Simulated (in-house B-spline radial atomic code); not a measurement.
Ionising Pu V (Pu4+) with different functionals

Computed with a B-spline radial code for spherical atoms: four-component Dirac-Coulomb Hamiltonian, Fermi nucleus of rms radius 5.8948 fm, spin-restricted, spherical fractional occupations for the functionals, and exact exchange of hybrids averaged over the configuration. The ionisation energy is the difference of two self-consistent energies, [Rn] 5f4 → [Rn] 5f3, without Breit or QED terms; ε is the level of the shell that loses the electron (mean over j). The electron is taken from both j subshells in proportion to 2j + 1, so the result is a j average, not the step between ground levels.

| method | rung | ΔSCF (eV) | -ε(5f) (eV) |
| --- | --- | --- | --- |
| BHandHLYP | global hybrid | 49.79 | 46.78 |
| B97-1 | global hybrid | 50.41 | 44.54 |
| PBE0 | global hybrid | 50.39 | 44.92 |
| LC-wPBE | range-separated hybrid | 50.42 | 47.70 |

(1) Among the functionals, which spreads more, the ΔSCF values or the orbital energies?

(2) How do they compare with the NIST value?

Answers

(1) The orbital energies: ΔSCF values span about 0.63 eV and the orbital energies 3.16 eV; here energy differences depend much less on the functional than eigenvalues do.

(2) NIST lists 49 eV ± 1.9 (tabulated theory, ground level to ground level). Errors run from +0.79 to +1.42 eV; all lie within about twice that uncertainty, so the table can't rank the methods.

Run times: 4 timed runs behind this took 5.3 to 25 s of wall time each, on one thread (processor not recorded).
